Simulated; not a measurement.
Series: H-ended Si nanodots. All species are isolated molecules in the gas phase. Each species was relaxed from one start; no search for lower structures was made at this level. Strings in code marks are SMILES.

Level of theory: the program with PBE0-D3(BJ)/def2-SVP // PBE-D3(BJ)/def2-SVP.

```
species                                                                                                       HOMO–LUMO gap (eV)  vertical ionisation energy (Delta-SCF) (eV)  HOMO (eV)
------------------------------------------------------------------------------------------------------------  ------------------  -------------------------------------------  ---------
Si10H16 nanodot `[SiH2]1[SiH]2[SiH2][SiH]3[SiH2][SiH]1[SiH2][SiH]([SiH2]2)[SiH2]3`                                             ?                                         9.14      -7.86
Si14H20 nanodot `[SiH2]1[SiH]2[SiH2][SiH]3[SiH]4[SiH2][SiH]5[SiH2][SiH]([SiH]14)[SiH]([SiH2]2)[SiH]3[SiH2]5`                   ?                                         8.49      -7.34
Si17H36 nanodot                                                                                                             6.05                                         8.47      -7.45
Si26H32 nanodot                                                                                                             5.63                                            ?      -7.12
```

Question: Some entries are withheld; supply them.

Answer: 
- Si10H16 nanodot `[SiH2]1[SiH]2[SiH2][SiH]3[SiH2][SiH]1[SiH2][SiH]([SiH2]2)[SiH2]3`, HOMO–LUMO gap (eV): 6.70
- Si14H20 nanodot `[SiH2]1[SiH]2[SiH2][SiH]3[SiH]4[SiH2][SiH]5[SiH2][SiH]([SiH]14)[SiH]([SiH2]2)[SiH]3[SiH2]5`, HOMO–LUMO gap (eV): 6.09
- Si26H32 nanodot, vertical ionisation energy (Delta-SCF) (eV): 8.04
